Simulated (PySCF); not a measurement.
**Field gradients at the hydrogen positions**

Cu(NCMe)(OH), C2H4CuNO (singlet state).
Structure used (PBE0-D3(BJ)/def2-SVP), in Å, numbered top down from 1:
```xyz
9
C2H4CuNO angstrom
Cu     0.0201    0.0026   -2.1966
N     -0.0112    0.0668   -0.3723
C     -0.0271    0.0987    0.7839
C     -0.0506    0.1342    2.2303
H     -0.6108    1.0158    2.5747
H      0.9745    0.1862    2.6252
H     -0.5389   -0.7706    2.6211
O      0.0167    0.0131   -3.9724
H      0.3602   -0.8163   -4.3196
```

Level: PBE0/pcSseg-1 (pcSseg-2 on Cu) (PySCF, non-relativistic); Q(2H) = 0.00286 b; rigid geometry, the same for H and D, with no vibrational averaging.

**Question.** What are Vzz, η and χzz (234.96 MHz × Q × Vzz) at all hydrogens?

**Answer.** 
```tsv
atom	bonded to	bond length (Å)	Vzz (au)	η	χzz (kHz)
H5	C4	1.100	0.2855	0.05	192
H6	C4	1.100	0.2855	0.05	192
H7	C4	1.100	0.2854	0.05	192
H9	O8	0.963	0.5027	0.05	338
```

**Question.** Average by the element that carries the hydrogen.

**Answer.** on C: 192 kHz over 3 positions, mean bond length 1.100 Å; on O: 338 kHz over 1 position, mean bond length 0.963 Å.

**Question.** Give the 2H NMR doublet splittings at H5 for a magnetic field along the z, y and x axes of the gradient: 3χ/2, 3χ(1 + η)/4, 3χ(1 − η)/4.

**Answer.** With |χ| = 191.8 kHz and η = 0.048: 288, 151 and 137 kHz, to first order and without motion.

Geometry: PBE0-D3(BJ)/def2-SVP; no solvent, vibrations or thermal averaging. With so small a basis the couplings can be 20 % off.

The PBE0/pcSseg-1 Cu:pcSseg-2 NMR shielding run behind this (9 atoms in its input) took 21 s of wall time on one thread of Arm Neoverse V2, with a peak memory of 0.93 GiB. The host was shared with other jobs.
